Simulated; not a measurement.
Species: the lutetium ion Lu2+. Configuration: [Xe] 4f14 6s1.

Method: Dirac Kohn-Sham, PBE, spin-unpolarised, spherical densities, finite nucleus; Fermi nuclear charge, rms radius 5.37 fm; computed with a radial shooting solver on a logarithmic mesh with Libxc functionals.

Energy parts (hartree):
part                       energy
total                 -14578.4815
kinetic                16245.3146
electron-nucleus      -36206.3907
Hartree                 5684.2487
exchange-correlation    -301.6541

Orbitals (lengths in bohr, moments of r in powers of bohr; <r^-3> diverges for s and p1/2; r(max) is where P^2 peaks; r(90%) holds 90 % of the orbital's charge):
| orbital | occ. | eigenvalue (hartree) | r(90%) | <r^-3> | <1/r> | r(max) |
|---|---|---|---|---|---|---|
| 1s1/2 | 2 | -2321.119 | 0.0351 | - | 82.18 | 0.01213 |
| 2s1/2 | 2 | -395.4085 | 0.127 | - | 19.88 | 0.06950 |
| 2p1/2 | 2 | -377.4896 | 0.112 | - | 19.86 | 0.05193 |
| 2p3/2 | 4 | -336.4229 | 0.122 | 14150 | 16.96 | 0.05845 |
| 3s1/2 | 2 | -90.09234 | 0.312 | - | 7.291 | 0.1960 |
| 3p1/2 | 2 | -82.15226 | 0.304 | - | 7.208 | 0.1839 |
| 3p3/2 | 4 | -73.39279 | 0.324 | 3144 | 6.463 | 0.1973 |
| 3d3/2 | 4 | -59.89555 | 0.296 | 539.7 | 6.353 | 0.1552 |
| 3d5/2 | 6 | -57.98304 | 0.301 | 465.5 | 6.173 | 0.1589 |
| 4s1/2 | 2 | -18.44045 | 0.687 | - | 3.053 | 0.4466 |
| 4p1/2 | 2 | -15.20508 | 0.706 | - | 2.943 | 0.4475 |
| 4p3/2 | 4 | -13.21286 | 0.754 | 715.0 | 2.683 | 0.4762 |
| 4d3/2 | 4 | -7.88979 | 0.814 | 106.0 | 2.462 | 0.4759 |
| 4d5/2 | 6 | -7.52615 | 0.831 | 89.59 | 2.398 | 0.4851 |
| 5s1/2 | 2 | -2.87429 | 1.69 | - | 1.145 | 1.044 |
| 5p1/2 | 2 | -1.97575 | 1.91 | - | 1.012 | 1.133 |
| 5p3/2 | 4 | -1.71828 | 2.07 | 90.52 | 0.9232 | 1.220 |
| 4f5/2 | 6 | -1.01768 | 1.22 | 14.33 | 1.848 | 0.4661 |
| 4f7/2 | 8 | -0.96160 | 1.25 | 13.62 | 1.816 | 0.4715 |
| 6s1/2 | 1 | -0.64583 | 4.40 | - | 0.4143 | 2.739 |
| 5d3/2 | 0 | -0.62717 | 3.35 | 5.696 | 0.5996 | 1.670 |
| 5d5/2 | 0 | -0.60827 | 3.44 | 4.700 | 0.5820 | 1.718 |
| 6p1/2 | 0 | -0.47214 | 5.26 | - | 0.3459 | 3.257 |
| 6p3/2 | 0 | -0.44135 | 5.55 | 11.23 | 0.3257 | 3.477 |

The highest occupied level is 6s1/2 at -17.574 eV. For comparison, the ionisation energy in NIST's Atomic Spectra Database is 20.959 eV (measured). In exact Kohn-Sham theory the highest level is minus the ionisation energy, but local and semilocal functionals leave it too shallow, through self-interaction and a potential that decays too fast; potentials with the right tail come closer.

Beside tabulated values, note that spin-unpolarised runs miss the spin-polarisation part of the exchange energy of open shells.

The calculation behind this took 0.25 s of wall time on one thread (processor not recorded).
